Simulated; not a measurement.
Neutral strontium, 38 electrons, occupied as [Kr] 5s2.

Calculated with a radial shooting solver on a logarithmic mesh with Libxc functionals: scalar-relativistic Kohn-Sham, LB94 model potential, spin-unpolarised, spherical densities, finite nucleus; Fermi nuclear charge, rms radius 4.224 fm.

Energy parts (Ry):
| part | energy |
|---|---|
| kinetic | 6548.88148 |
| electron-nucleus | -15355.61571 |
| Hartree | 2658.38204 |
(The LB94 potential has no energy functional, so no total or exchange-correlation energy is given.)

Orbitals (lengths in bohr, moments of r in powers of bohr):
orbital  occ.  eigenvalue (Ry)      <r>    <1/r>     <r^2>
1s          2        -1179.132  0.03909    39.04  0.002058
2s          2        -160.7836   0.1720    8.715   0.03485
2p          6        -143.1956   0.1498    8.527   0.02743
3s          2        -25.32876   0.4929    2.903    0.2785
3p          6        -19.64103   0.4986    2.758    0.2899
3d         10        -10.22211   0.4955    2.520    0.2987
4s          2         -3.38061    1.345    1.006     2.059
4p          6         -2.03497    1.550   0.8608     2.768
5s          2         -0.46253    4.011   0.3252     18.45
4d          0         -0.36777    2.742   0.4935     9.383
5p          0         -0.26633    5.539   0.2291     35.10
6s          0         -0.15034    9.685   0.1366     105.9
4f          0         -0.05653    17.01  0.06863     331.2

The highest occupied level is 5s at -6.293 eV. Summed over all electrons, <r^2> = 63.14 bohr^2, which gives a Langevin (diamagnetic) susceptibility term of -50 x 10^-6 cm^3/mol. The density falls to 0.001 e/bohr^3 at r = 5.10 bohr. The electron density at the nucleus is 6.198e+04 e/bohr^3 (large components only).

The run behind this took 3.2 s of wall time on one thread (processor not recorded).
